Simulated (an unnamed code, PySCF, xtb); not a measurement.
Reaction R1 + 3 R2 → P1 + 3 P2, each structure at its B3LYP-D3(BJ)/def2-TZVP stationary point, reached from a drawn start (curvature not checked).
P1, B3H5O4 (SMILES B1OBOBO1.O) (charge 0, multiplicity 1):
```xyz
12

B      1.02936    -0.07172    -0.56253
H      2.21269    -0.10652    -0.48312
O      0.38571     1.13312    -0.76263
B     -0.98006     1.17313    -0.87148
H     -1.54012     2.21283    -0.99633
O     -1.70296     0.00248    -0.84656
B     -1.06018    -1.20793    -0.72201
H     -1.68924    -2.21511    -0.71818
O      0.30561    -1.24612    -0.61321
O      0.71715     0.10055     1.94360
H      1.18487     0.88018     2.26316
H      1.13756    -0.65490     2.36929
```
R1, B3H8N3O (SMILES B1NBNBN1.O) (charge 0, multiplicity 1, Z-matrix in Å and degrees):
```
N
H 1 1.0074
B 1 1.4298 2 118.38
N 3 1.4288 1 116.76 2 -179.53
H 4 1.0073 3 118.38 1 179.90
B 4 1.4304 5 118.47 3 176.87
N 6 1.4265 4 116.98 5 -178.43
H 7 1.0070 6 118.45 4 -179.37
B 7 1.4262 8 118.44 6 -179.68
H 3 1.1903 4 121.65 5 -0.88
H 9 1.1911 7 121.70 8 -0.42
H 6 1.1913 7 121.66 8 0.31
H 1 2.5614 2 100.20 3 88.42
O 13 0.9642 1 142.11 2 -145.32
H 14 0.9637 13 103.71 1 -8.84
```
R2: H2O (SMILES O), charge 0, multiplicity 1.
P2: NH3 (SMILES N), charge 0, multiplicity 1.

```tsv
level	reaction energy (kJ/mol)	minus MP2/CBS(aug-cc-pVTZ, aug-cc-pVQZ) + ΔCCSD(T)/aug-cc-pVDZ
GFN1-xTB	-393.5	-308.2
GFN2-xTB	-126.0	-40.7
HF/aug-cc-pVDZ	-91.2	-5.9
HF/aug-cc-pVTZ	-139.2	-53.9
HF/aug-cc-pVQZ	-138.5	-53.2
SVWN5/def2-TZVPPD	-52.1	33.2
PBE/def2-TZVPPD	-62.4	22.9
PBE-D4/def2-TZVPPD	-56.0	29.3
BLYP/def2-TZVPPD	-87.0	-1.7
BLYP-D3(BJ)/def2-TZVPPD	-71.7	13.6
BLYP-D4/def2-TZVPPD	-74.2	11.1
revPBE/def2-TZVPPD	-66.2	19.1
revPBE-D3(BJ)/def2-TZVPPD	-49.2	36.1
revPBE-D4/def2-TZVPPD	-50.4	34.9
r2SCAN/def2-TZVPPD	-84.6	0.7
r2SCAN-D3(BJ)/def2-TZVPPD	-82.0	3.3
r2SCAN-D4/def2-TZVPPD	-82.6	2.7
B97M-V/def2-TZVPPD	-100.4	-15.1
B3LYP/def2-TZVPPD	-90.7	-5.4
B3LYP-D3(BJ)/def2-TZVPPD	-78.1	7.2
B3LYP-D4/def2-TZVPPD	-80.9	4.4
PBE0/def2-TZVPPD	-69.6	15.7
PBE0-D3(BJ)/def2-TZVPPD	-62.7	22.6
BHLYP/def2-TZVPPD	-103.6	-18.3
BHLYP-D3(BJ)/def2-TZVPPD	-93.8	-8.5
M06-2X/def2-TZVPPD	-92.7	-7.4
CAM-B3LYP-D3(BJ)/def2-TZVPPD	-87.3	-2.0
CAM-B3LYP-D4/def2-TZVPPD	-88.0	-2.7
wB97X-V/def2-TZVPPD	-84.7	0.6
wB97M-V/def2-TZVPPD	-80.6	4.7
B2PLYP/def2-TZVPPD	-87.6	-2.3
B2PLYP-D3(BJ)/def2-TZVPPD	-81.6	3.7
B2PLYP-D4/def2-TZVPPD	-83.0	2.2
MP2/aug-cc-pVDZ	-34.3	51.0
MP2/aug-cc-pVQZ	-76.4	8.9
MP2/CBS(aug-cc-pVTZ, aug-cc-pVQZ)	-75.4	9.9
SCS-MP2/aug-cc-pVDZ	-48.0	37.3
CCSD/aug-cc-pVDZ	-49.1	36.2
CCSD(T)/aug-cc-pVDZ	-44.2	41.1
MP2/CBS(aug-cc-pVTZ, aug-cc-pVQZ) + ΔCCSD(T)/aug-cc-pVDZ	-85.3	0.0
```

 The comparison column counts from a level with limits of its own.

P less R. No zero-point or thermal terms. One arrangement of each flexible species, with no search for the lowest. No counterpoise correction.

Frozen-core correlation throughout. CBS: X⁻³ extrapolation of the correlation energy, Hartree–Fock from the larger set.

Codes used: unnamed code; PySCF for M06-2X and the D3/D4 terms; xtb for the GFN methods. All values are computed, each at the level named.
